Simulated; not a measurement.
A set of 12 reactions (hydrolysis), with CCSD(T)/CBS values in kJ/mol:

```
                                               reaction      ΔE
      `C[SiH2]OB[SiH3]` + H₂O → `C[SiH2]O` + `OB[SiH3]`     1.5
                  `CC#CB(S)Cl` + H₂O → `CC#CO` + `SBCl`   161.1
      `B[SiH2][SiH2]Cl` + H₂O → `B[SiH2]O` + `[SiH3]Cl`   -76.8
              `C=NC[SiH2]C` + H₂O → `C[SiH2]O` + `C=NC`   -93.9
            `N#C[SiH](F)F` + H₂O → `O[SiH](F)F` + `C#N`   -91.2
                      `F/C=C\S` + H₂O → `O/C=C\F` + H₂S    31.8
`N[Si](F)([SiH3])Cl` + H₂O → `O[Si](F)([SiH3])Cl` + NH₃   -45.6
              `FC(F)(F)CBr` + H₂O → `OC(F)(F)F` + `CBr`     0.9
               `COCS[SiH3]` + H₂O → `OCS[SiH3]` + CH₃OH    27.5
                `B[SiH](F)S` + H₂O → `B[SiH](O)F` + H₂S   -30.7
 `[OH][Ga]([F])[Cl]` + H₂O → `[OH][Ga]([OH])[Cl]` + H–F    17.3
                        `CNBCN` + H₂O → `CNBO` + CH₃NH₂  -117.4
```

Program: an electronic-structure code. Geometries: PBE0-D4/def2-TZVP. ΔE: electronic, gas phase. CCSD(T)/CBS adds triple-zeta CCSD(T) − MP2 to the extrapolated MP2 energy (def2 sets, frozen cores). This one scheme is used for every species. Double bonds are as drawn, so ΔE can hold a change between cis and trans. Functionals use def2-TZVPP. B3LYP here is the variant with VWN-RPA as its local correlation; programs differ in this. For Br, Ga outer-core shells are correlated without core-valence functions, which leaves a few kJ/mol of doubt a bond. Scalar relativity is left out up to krypton. Each species was taken in one conformer, which may not be the lowest. Close contacts that the SMILES don't draw, and that count in the energies: Cl···B 2.28 Å in `B[SiH2][SiH2]Cl`; S···B 2.08 Å in `B[SiH](F)S`.

(1) Give the mean, mean absolute and largest difference (level minus CCSD(T)/CBS, kJ/mol) for: PBE-D4, r2SCAN-D4, PBE0-D4, B3LYP-D4, ωB97X-V, B2PLYP, PBE, HF/def2-TZVPP, MP2/def2-TZVPP, SCS-MP2/def2-TZVPP, CCSD/def2-TZVPP, HF/def2-QZVPP, MP2/def2-QZVPP, MP2/CBS(def2). (Best estimate.)

The largest T1 diagnostic in the set is 0.014, for `OB[SiH3]` (customary mark 0.02).

CCSD(T)/CBS is a level of theory with its own doubt, and the functionals carry their triple-zeta basis error, so these figures describe this set and don't rank the functionals.

Answers

(1) The program gave:
| level | mean | mean absolute | largest |
| --- | --- | --- | --- |
| PBE-D4 | 4.6 | 11.2 | 39.7 |
| r2SCAN-D4 | -2.0 | 7.2 | 18.3 |
| PBE0-D4 | 1.5 | 8.6 | 25.4 |
| B3LYP-D4 | -4.1 | 5.1 | -10.5 |
| ωB97X-V | -5.9 | 7.1 | -19.5 |
| B2PLYP | -7.3 | 8.3 | -15.4 |
| PBE | 0.8 | 11.8 | 35.5 |
| HF/def2-TZVPP | -24.8 | 26.9 | -75.1 |
| MP2/def2-TZVPP | 0.2 | 3.2 | 6.5 |
| SCS-MP2/def2-TZVPP | -5.2 | 5.6 | -18.5 |
| CCSD/def2-TZVPP | -6.4 | 6.9 | -16.5 |
| HF/def2-QZVPP | -24.8 | 27.2 | -76.7 |
| MP2/def2-QZVPP | 1.9 | 3.0 | 9.6 |
| MP2/CBS(def2) | 3.2 | 3.7 | 11.7 |

Wall times of runs on species here (2 to 14 atoms): PBE-D4/def2-TZVPP single point (35 runs), 0.2 to 4.3 s each on 2 to 4 threads; B3LYP-D4/def2-TZVPP single point (35 runs), 0.25 to 8.5 s each on 2 to 4 threads; wB97X-V/def2-TZVPP single point (35 runs), 0.4 to 14 s each on 2 to 4 threads; CCSD(T)/def2-QZVPP single point (10 runs), 0.75 s to 5.5 min each on 2 threads, plus one NVIDIA H100 GPU for 2 of the runs; PBE0-D4/def2-TZVP relaxation (35 runs), 0.6 to 78 s each on 2 to 4 threads; PBE0-D4/def2-TZVP vibrational analysis (32 runs), 0.8 s to 3.5 min each on 2 to 4 threads. They ran on various AMD EPYC, Arm Neoverse and Intel Xeon processors (where recorded). Some hosts and some GPUs were shared with other jobs. The program was a development build.
